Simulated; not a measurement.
Question: The mean radii <r> (bohr) of the occupied orbitals of an atom or ion are listed with their occupations. Calculated with a radial shooting solver on a logarithmic mesh with Libxc functionals: scalar-relativistic Kohn-Sham, r2SCAN, spin-polarised, spherical densities, finite nucleus; meta-GGA in the generalised Kohn-Sham scheme; Fermi nuclear charge, rms radius of each element as measured or else 0.836 A^(1/3) + 0.57 fm.

| orbital | occ. | <r> |
|---|---|---|
| 1s down | 1 | 0.01105 |
| 1s up | 1 | 0.01105 |
| 2s up | 1 | 0.04633 |
| 2s down | 1 | 0.04633 |
| 2p up | 3 | 0.04520 |
| 2p down | 3 | 0.04520 |
| 3s down | 1 | 0.1202 |
| 3s up | 1 | 0.1202 |
| 3p down | 3 | 0.1278 |
| 3p up | 3 | 0.1278 |
| 3d up | 5 | 0.1173 |
| 3d down | 5 | 0.1173 |
| 4s up | 1 | 0.2571 |
| 4s down | 1 | 0.2571 |
| 4p up | 3 | 0.2832 |
| 4p down | 3 | 0.2832 |
| 4d up | 5 | 0.2925 |
| 4d down | 5 | 0.2925 |
| 4f up | 7 | 0.2806 |
| 4f down | 7 | 0.2806 |
| 5s up | 1 | 0.5173 |
| 5s down | 1 | 0.5173 |
| 5p up | 3 | 0.5904 |
| 5p down | 3 | 0.5905 |
| 5d up | 5 | 0.6751 |
| 5d down | 5 | 0.6750 |
| 6s up | 1 | 1.118 |
| 6s down | 1 | 1.111 |
| 6p up | 3 | 1.425 |
| 6p down | 3 | 1.405 |
| 5f up | 7 | 0.9017 |
| 5f down | 7 | 0.8939 |
| 7s up | 1 | 3.056 |
| 7s down | 1 | 3.294 |
| 6d up | 3 | 2.476 |

Name the element and its charge.

Answer: Z = 105, dubnium, charge 0: Db in [Rn] 5f14 6d(up 3, down 0) 7s2. The 1s radius gives Z: for a bare nucleus <r> = (2 gamma + 1)/(2Z) with gamma = sqrt(1 - (Z/c)^2), 0.01088 bohr for Z = 105, and screening makes it slightly larger (0.01105 here). The occupations add up to 105, and the charge is Z minus that.

Run time: the calculation behind this took 0.33 s on one thread (processor not recorded).
